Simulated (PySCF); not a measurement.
## Fr⁴²⁺: fine-structure interval

Fr⁴²⁺ [Kr] 4d9 [4d3/2^4 4d5/2^5, M_J = 5/2] → Fr⁴²⁺ [Kr] 4d9 [4d3/2^3 4d5/2^6, M_J = 3/2], as a difference of total energies. Computed with PySCF 2.14 in an uncontracted even-tempered set (16 s from 5.3 bohr⁻², ratio 2.8; 14 p from 6.9 bohr⁻², ratio 2.8; 9 d from 6.9 bohr⁻², ratio 2.8; 3 f from 31 bohr⁻², ratio 3), with the two-component X2C-1e Hamiltonian. Correlated levels: [Ar] 3d10 frozen; the 90 highest virtual spinors dropped. "Screened" scales the spin-orbit matrix elements by Boettger's factors to mimic the two-electron term; Breit and QED terms are absent.

| method | fine-structure interval (cm⁻¹) |
| --- | --- |
| GHF (screened spin-orbit) | 339620 |
| GMP2 (screened spin-orbit) | 340120 |
| GHF (bare spin-orbit) | 384300 |
